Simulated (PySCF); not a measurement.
Isomers of C5H7F3O. The calculation used PySCF, TDDFT B3LYP/def2-SVPD, vertical, gas phase, core orbitals frozen in the response. Geometries: PBE0-D3(BJ)/def2-SVP; one conformer of each isolated species. Triplets are in the Tamm–Dancoff approximation. 'Strongest' means the level of largest summed f among the lowest 10 singlets; it needn't be the same kind of state in each.

Question: Rank by computed energy of the strongest computed level, lowest first.
A. `C[C@]1(C(F)(F)F)CCO1`
B. `C[C@@H]1[C@H](F)[C@@H]1OC(F)F`
C. `FC(F)[C@@H]1CO[C@H](F)C1`
D. `CC[C@H](C=O)C(F)(F)F`
E. `[C@@H]1(COCC1)C(F)(F)F`

Answer: E (7.45 eV), D (7.82 eV), A (8.63 eV), B (8.85 eV), C (9.30 eV).

```
                       SMILES  strongest (eV)  f (S1)  f (strongest)  first f ≥ 0.01 (nm)  LUMO (eV)  HOMO (eV)  S1 mainly
         FC(F)(F)[C@@H]1CCOC1            7.45   0.005           0.04                  166       0.20      -7.57  H→L (97%)
         CC[C@H](C=O)C(F)(F)F            7.82   0.000           0.05                  164      -1.72      -7.83  H→L (99%)
         C[C@]1(C(F)(F)F)CCO1            8.63   0.002           0.04                  164       0.31      -7.66  H→L (93%)
C[C@@H]1[C@H](F)[C@@H]1OC(F)F            8.85   0.001           0.03                  156      -0.05      -7.95  H→L (98%)
     FC(F)[C@@H]1CO[C@H](F)C1            9.30   0.004           0.03                  147       0.15      -8.40  H→L (98%)
```

H and L stand for HOMO and LUMO.

Without π bonds the low states are Rydberg-like; a valence basis with one diffuse set may place them up to an eV too high.

Run times: 5 timed runs behind this (TDDFT B3LYP/def2-SVPD; inputs of 16 atoms) needed 1.8 to 4 min of wall time each (median 2.3 min), on one thread of Arm Neoverse V1. The hosts were shared, so the times are rough.
